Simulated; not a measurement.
A made-up structure of C2H5NSi, closed shell:

```xyz
9
angstrom
N 0.5005 1.8351 -1.5143
C 0.6421 0.8637 -0.7988
C 0.7728 -0.1005 0.0742
Si -0.7009 -0.8044 0.9414
H 0.3389 1.6742 -2.5042
H 0.7354 2.8058 -1.3071
H -1.9154 -0.1009 0.4575
H -0.8315 -2.2604 0.6650
H -0.5809 -0.6335 2.4140
```

It is relaxed with PBE-D4/def2-SVP and then PBE0-D4/def2-TZVP. Atoms count as bonded within 1.22 times the sum of their covalent radii (H–H: 0.88 Å). The end point is not checked to be a true minimum.

Problem. Does its bonding change? (Judge from chemistry; the calculation decides.)

Solution. Computed: No: no bond forms or breaks.

Where it ends: The first stage lowers the energy by 0.90 eV in 10 steps. It ends as C₂H₅NSi (NC#C[SiH3]):
```xyz
9
angstrom
N 0.9985 1.8968 -1.7075
C 0.3846 1.0586 -0.8699
C -0.1262 0.2739 -0.0992
Si -0.8764 -0.8963 1.0525
H 0.7849 1.7854 -2.6866
H 1.0512 2.8604 -1.4155
H -2.3539 -0.7376 1.1072
H -0.5715 -2.2881 0.6305
H -0.3301 -0.6738 2.4163
```

For scale, one of the runs: PBE0-D4/def2-TZVP relaxation, 160 basis functions, launched by `dft run in.yaml --threads 2 --pin off --events-out ev --progress --plain --max-ram 4352MiB`. The run took about 24 s on 2 CPU threads of an Intel Xeon Platinum 8175M (shared host).
